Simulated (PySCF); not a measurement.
## Basis-set dependence of population analyses: 3-chloropyridine

Compound: 3-chloropyridine, C5H4ClN.
Atom-mapped SMILES: `[Cl:1][c:2]1[cH:3][cH:4][cH:5][n:6][cH:7]1` (hydrogens: H8 on C3; H9 on C4; H10 on C5; H11 on C7)

PBE0 throughout (PySCF), one geometry, spherical d and f functions. Geometry: PBE0-D3(BJ)/def2-SVP; no solvent, vibrations or thermal averaging. The first 7 of 11 kinds of atom are listed.

Mulliken charges (e):

```
        basis  functions     Cl1      C2      C3      C4      C5      N6      C7
       STO-3G         43  -0.088  +0.011  -0.071  -0.081  +0.009  -0.223  +0.015
     pcSseg-0         75  +0.122  -0.412  -0.103  -0.308  +0.107  -0.648  +0.199
        6-31G         75  +0.174  -0.348  -0.104  -0.164  -0.014  -0.387  +0.038
       6-31G*        110  +0.028  -0.143  -0.124  -0.185   0.000  -0.375  +0.017
      cc-pVDZ        122  -0.063  -0.237  +0.156  -0.070  +0.112  -0.220  +0.198
     def2-SVP        122  -0.084  -0.072  +0.077  -0.070  +0.053  -0.161  +0.092
     pcSseg-1        146  -0.074  -0.323  +0.110  -0.183  +0.147  -0.409  +0.268
  aug-cc-pVDZ        201  -0.277  +0.253  +0.960  +0.897  +0.129  -0.402  +0.316
6-311+G(2d,p)        221  +0.039  +0.711  -0.339  -0.077  -0.071  -0.284  -0.516
    def2-TZVP        247  -0.094  +0.164  -0.199  -0.071  -0.063  -0.195  -0.089
      cc-pVTZ        270  -0.102  +0.033  -0.089  -0.122  -0.053  -0.152  -0.047
     IGLO-III        294  +0.034  +0.127  -0.158  -0.084  +0.029  -0.342  -0.043
     pcSseg-2        315  -0.120  +0.040  +0.021  -0.080  +0.123  -0.301  +0.123
```

IAO charges (e):

```
        basis  functions     Cl1      C2      C3      C4      C5      N6      C7
       STO-3G         43  +0.003  -0.065  -0.128  -0.142  -0.055  -0.166  -0.059
     pcSseg-0         75  -0.014  -0.057  -0.130  -0.169  -0.028  -0.242  -0.027
        6-31G         75  -0.026  -0.042  -0.134  -0.167  -0.035  -0.244  -0.036
       6-31G*        110  -0.025  -0.041  -0.127  -0.166  -0.011  -0.260  -0.013
      cc-pVDZ        122  -0.024  -0.035  -0.133  -0.169  -0.014  -0.255  -0.018
     def2-SVP        122  -0.015  -0.036  -0.130  -0.166  -0.012  -0.255  -0.017
     pcSseg-1        146  -0.020  -0.043  -0.132  -0.171  -0.013  -0.262  -0.016
  aug-cc-pVDZ        201  -0.026  -0.034  -0.134  -0.173  -0.014  -0.267  -0.017
6-311+G(2d,p)        221  -0.021  -0.040  -0.133  -0.173  -0.013  -0.269  -0.016
    def2-TZVP        247  -0.019  -0.040  -0.133  -0.173  -0.013  -0.268  -0.015
      cc-pVTZ        270  -0.022  -0.037  -0.133  -0.173  -0.013  -0.265  -0.016
     IGLO-III        294  -0.016  -0.040  -0.134  -0.174  -0.015  -0.269  -0.017
     pcSseg-2        315  -0.020  -0.040  -0.133  -0.174  -0.013  -0.268  -0.016
```

Hirshfeld charges (e):

| basis | functions | Cl1 | C2 | C3 | C4 | C5 | N6 | C7 |
| --- | --- | --- | --- | --- | --- | --- | --- | --- |
| STO-3G | 43 | -0.123 | +0.072 | -0.013 | -0.018 | +0.041 | -0.160 | +0.040 |
| pcSseg-0 | 75 | -0.023 | +0.006 | -0.040 | -0.042 | +0.019 | -0.147 | +0.007 |
| 6-31G | 75 | -0.043 | +0.011 | -0.035 | -0.041 | +0.019 | -0.165 | +0.012 |
| 6-31G* | 110 | -0.053 | +0.018 | -0.031 | -0.042 | +0.020 | -0.163 | +0.016 |
| cc-pVDZ | 122 | -0.031 | +0.011 | -0.037 | -0.045 | +0.016 | -0.141 | +0.008 |
| def2-SVP | 122 | -0.018 | +0.012 | -0.041 | -0.045 | +0.017 | -0.147 | +0.006 |
| pcSseg-1 | 146 | -0.024 | +0.009 | -0.040 | -0.045 | +0.018 | -0.154 | +0.009 |
| aug-cc-pVDZ | 201 | -0.013 | +0.003 | -0.044 | -0.048 | +0.013 | -0.158 | +0.004 |
| 6-311+G(2d,p) | 221 | -0.014 | -0.001 | -0.041 | -0.047 | +0.014 | -0.161 | +0.006 |
| def2-TZVP | 247 | -0.019 | +0.006 | -0.041 | -0.047 | +0.014 | -0.157 | +0.007 |
| cc-pVTZ | 270 | -0.024 | +0.008 | -0.040 | -0.047 | +0.015 | -0.152 | +0.008 |
| IGLO-III | 294 | -0.001 | +0.003 | -0.045 | -0.048 | +0.013 | -0.158 | +0.002 |
| pcSseg-2 | 315 | -0.016 | +0.006 | -0.042 | -0.047 | +0.014 | -0.158 | +0.005 |

**Question.** Which scheme is steadiest as the basis changes?

**Answer.** Largest range over the bases for any column: IAO 0.10 e, Hirshfeld 0.12 e, Mulliken 1.30 e. IAO charges move least and Mulliken charges most, counted in e. Without the minimal STO-3G basis the ranges are IAO 0.03, Hirshfeld 0.05, Mulliken 1.30 e.

**Question.** How much do the charges still move between the two largest bases, IGLO-III and pcSseg-2?

**Answer.** At most, over all atoms: Mulliken 0.179 e, IAO 0.004 e, Hirshfeld 0.015 e.

**Question.** What do the same runs give for the total energy, the frontier levels and the dipole moment?

**Answer.** 
| basis | energy (Eh) | HOMO (eV) | LUMO (eV) | μ (D) |
| --- | --- | --- | --- | --- |
| STO-3G | -699.3919 | -5.29 | 1.55 | 2.08 |
| pcSseg-0 | -706.3467 | -7.49 | -1.20 | 2.35 |
| 6-31G | -707.3312 | -7.37 | -0.90 | 2.35 |
| 6-31G* | -707.4190 | -7.35 | -0.84 | 2.06 |
| cc-pVDZ | -707.4654 | -7.40 | -0.96 | 1.92 |
| def2-SVP | -707.1179 | -7.45 | -1.04 | 1.98 |
| pcSseg-1 | -707.3894 | -7.59 | -1.20 | 2.08 |
| aug-cc-pVDZ | -707.4792 | -7.52 | -1.24 | 2.05 |
| 6-311+G(2d,p) | -707.5197 | -7.52 | -1.24 | 2.06 |
| def2-TZVP | -707.5420 | -7.49 | -1.18 | 2.01 |
| cc-pVTZ | -707.5418 | -7.48 | -1.13 | 1.99 |
| IGLO-III | -707.5411 | -7.47 | -1.20 | 2.00 |
| pcSseg-2 | -707.5501 | -7.54 | -1.24 | 2.05 |

The dipole is fixed by the density alone, so its range of 0.43 D shows that the density itself changes with the basis, not only its division among atoms.

Timing: 13 timed runs behind this (inputs of 11 atoms) needed 4 to 38 s of wall time each (median 12 s), on one thread (processor not recorded). Among them: PBE0/STO-3G NMR shielding, 4 s; PBE0/6-31G NMR shielding, 8 s; PBE0/cc-pVDZ NMR shielding, 12 s; PBE0/aug-cc-pVDZ NMR shielding, 23 s; PBE0/cc-pVTZ NMR shielding, 36 s; PBE0/IGLO-III NMR shielding, 38 s. This isn't a like-for-like benchmark.
